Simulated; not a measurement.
A set of 12 reactions (substitution), with CCSD(T)/CBS values in kJ/mol:

```
                                                                        reaction     ΔE
                               `CS[SiH2]S` + `CC(O)Cl` → `COC(C)Cl` + `S[SiH2]S`   30.9
               `Cc1ccco1` + `O[SiH2][SiH](O)F` → `CO[SiH2][SiH](O)F` + `c1ccoc1`   77.0
                   `COB(O)O[SiH3]` + `NC(O)(F)F` → `CNC(O)(F)F` + `OB(O)O[SiH3]`  -41.0
                     `[SiH3]S[CH2][GeH3]` + `O[SiH3]` → `[SiH3]OCS[SiH3]` + GeH₄   73.6
                                   `F[SiH2]NC[SiH3]` + H–F → `FCN[SiH2]F` + SiH₄   35.4
          `N/C=N\CC=O` + `[AlH2][NH][SiH3]` → `O=C[N]([AlH2])[SiH3]` + `C/N=C\N`  -28.8
                                   `CC(C)(C)F` + `NB(N)O` → `COB(N)N` + `CC(C)F`   72.5
                            `CCCCCO` + `[SiH3][AsH2]` → `CC[AsH][SiH3]` + `CCCO`   -8.2
`CCC(C)OC(C)(C)C` + `[OH][Ga]([F])[Cl]` → `CC(C)(C)[O][Ga]([F])[Cl]` + `CCC(C)O`   -3.0
                                        `C/C=C(\N)Cl` + H–F → `C/C=C(\N)F` + HCl   13.2
                                             `FCC(=S)S` + `SS` → `FCSS` + `S=CS`    8.3
                                           `Sc1ccccc1` + H–F → `Fc1ccccc1` + H₂S   34.0
```

Calculated with an electronic-structure code (gas phase, PBE0-D4/def2-TZVP geometries, no zero-point term in ΔE). CBS: MP2 limit from def2 TZ/QZ plus the TZ coupled-cluster correction, frozen cores. This one scheme is used for every species. Double bonds are as drawn, so ΔE can hold a change between cis and trans. Functionals use def2-TZVPP. B3LYP here is the variant with VWN-RPA as its local correlation; programs differ in this. For As, Ga, Ge outer-core shells are correlated without core-valence functions, which leaves a few kJ/mol of doubt a bond. Scalar relativity is left out up to krypton. One conformer a species, not always the lowest.

Q: Give the mean, mean absolute and largest difference (level minus CCSD(T)/CBS, kJ/mol) for: r2SCAN-D4, PBE0-D4, ωB97X-V, ωB97M-V, B2PLYP, PBE0, B3LYP, MP2/def2-TZVPP, CCSD/def2-TZVPP, CCSD(T)/def2-TZVPP, HF/def2-QZVPP, SCS-MP2/def2-QZVPP, HF/CBS(def2), MP2/CBS(def2). (Estimate.)

A: Computed: 
```tsv
level	mean	mean absolute	largest
r2SCAN-D4	-5.4	6.3	-15.7
PBE0-D4	-3.5	4.6	-9.3
ωB97X-V	-6.4	7.8	-19.4
ωB97M-V	-4.5	5.8	-17.4
B2PLYP	-6.3	6.8	-18.0
PBE0	-5.5	6.2	-15.3
B3LYP	-10.3	11.2	-27.1
MP2/def2-TZVPP	2.1	3.9	10.9
CCSD/def2-TZVPP	-4.0	4.5	-11.7
CCSD(T)/def2-TZVPP	-2.8	3.3	-7.9
HF/def2-QZVPP	-13.1	14.7	-36.7
SCS-MP2/def2-QZVPP	-0.4	1.8	4.3
HF/CBS(def2)	-13.1	14.7	-36.6
MP2/CBS(def2)	4.9	6.7	17.7
```

The largest T1 diagnostic in the set is 0.018, for `S=CS` (customary mark 0.02).

CCSD(T)/CBS is a level of theory with its own doubt, and the functionals carry their triple-zeta basis error, so these figures describe this set and don't rank the functionals.

Wall times of runs on species here (2 to 27 atoms): PBE0-D4/def2-TZVPP single point (46 runs), 0.15 to 9.5 s each on 2 to 4 threads, plus one NVIDIA H100 GPU for 6 of the runs; wB97X-V/def2-TZVPP single point (46 runs), 0.4 to 19 s each on 2 to 4 threads, plus one NVIDIA H100 GPU for 6 of the runs; wB97M-V/def2-TZVPP single point (46 runs), 0.55 to 22 s each on 2 to 4 threads, plus one NVIDIA H100 GPU for 6 of the runs; CCSD(T)/def2-QZVPP single point (6 runs), 0.75 to 33 s each on 2 threads; PBE0-D4/def2-TZVP relaxation (46 runs), 0.6 to 80 s each on 2 to 4 threads, plus one NVIDIA H100 GPU for 7 of the runs; PBE0-D4/def2-TZVP vibrational analysis (36 runs), 1.2 s to 4.7 min each on 2 to 4 threads, plus one NVIDIA H100 GPU for 2 of the runs. They ran on various AMD EPYC, Arm Neoverse and Intel Xeon processors (where recorded). Some hosts and some GPUs were shared, so the times are rough. The program was a development build.
